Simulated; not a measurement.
Results of a calculation; reference values are marked as such.
Trend from Ac3+ to Lr3+: ionisation energy by Delta-SCF between NIST ground configurations, and size. Level of theory: scalar-relativistic Kohn-Sham, PBEsol, spin-unpolarised, spherical densities, point nucleus (a radial shooting solver on a logarithmic mesh with Libxc functionals).

| species | configuration | configuration of the ion | IE (eV) | NIST (eV) | kind | -e(HOMO) (eV) | outermost | <r> outermost (bohr) | r at 0.001 e/bohr^3 (bohr) |
|---|---|---|---|---|---|---|---|---|---|
| Ac3+ | [Rn] | [Hg] 6p5 | 46.860 | 45 | semi-emp. | 41.290 (6p) | 6p | 1.92 | 3.68 |
| Th3+ | [Rn] 5f1 | [Rn] | 29.334 | 28.65 | exp. | 22.731 (5f) | 6p | 1.87 | 3.66 |
| Pa3+ | [Rn] 5f2 | [Rn] 5f1 | 31.086 | 30.9 | semi-emp. | 24.303 (5f) | 6p | 1.82 | 3.63 |
| U3+ | [Rn] 5f3 | [Rn] 5f2 | 32.713 | 37 | exp. | 25.751 (5f) | 6p | 1.78 | 3.59 |
| Np3+ | [Rn] 5f4 | [Rn] 5f3 | 34.242 | 33.8 | semi-emp. | 27.103 (5f) | 6p | 1.74 | 3.55 |
| Pu3+ | [Rn] 5f5 | [Rn] 5f4 | 35.689 | 35.0 | semi-emp. | 28.376 (5f) | 6p | 1.71 | 3.51 |
| Am3+ | [Rn] 5f6 | [Rn] 5f5 | 37.066 | 36.8 | semi-emp. | 29.583 (5f) | 6p | 1.68 | 3.48 |
| Cm3+ | [Rn] 5f7 | [Rn] 5f6 | 38.383 | 37.7 | semi-emp. | 30.732 (5f) | 6p | 1.65 | 3.44 |
| Bk3+ | [Rn] 5f8 | [Rn] 5f7 | 39.645 | 36.0 | semi-emp. | 31.832 (5f) | 6p | 1.62 | 3.40 |
| Cf3+ | [Rn] 5f9 | [Rn] 5f8 | 40.859 | 37.7 | semi-emp. | 32.885 (5f) | 6p | 1.60 | 3.37 |
| Es3+ | [Rn] 5f10 | [Rn] 5f9 | 42.027 | 38.8 | semi-emp. | 33.897 (5f) | 6p | 1.57 | 3.33 |
| Fm3+ | [Rn] 5f11 | [Rn] 5f10 | 43.153 | 39.3 | semi-emp. | 34.870 (5f) | 6p | 1.55 | 3.30 |
| Md3+ | [Rn] 5f12 | [Rn] 5f11 | 44.240 | 40.0 | semi-emp. | 35.807 (5f) | 6p | 1.53 | 3.27 |
| No3+ | [Rn] 5f13 | [Rn] 5f12 | 45.290 | 41.5 | semi-emp. | 36.710 (5f) | 6p | 1.50 | 3.24 |
| Lr3+ | [Rn] 5f14 | [Rn] 5f13 | 46.305 | 43.6 | semi-emp. | 37.580 (5f) | 6p | 1.48 | 3.21 |

Reference values: NIST Atomic Spectra Database (exp. = measured, semi-emp. = semi-empirical, theory = theoretical value adopted there). Spin polarisation and multiplet splitting are left out, so open shells lie too high by an amount that depends on their filling. Spin-orbit splitting is averaged out at the scalar-relativistic level.

Beside tabulated values, note that spin-unpolarised runs miss the spin-polarisation part of the exchange energy of open shells, and scalar-relativistic runs lack spin-orbit coupling.

Timing: 30 timed runs behind this needed 0.18 to 0.22 s of wall time each (median 0.21 s), on one thread (processor not recorded).
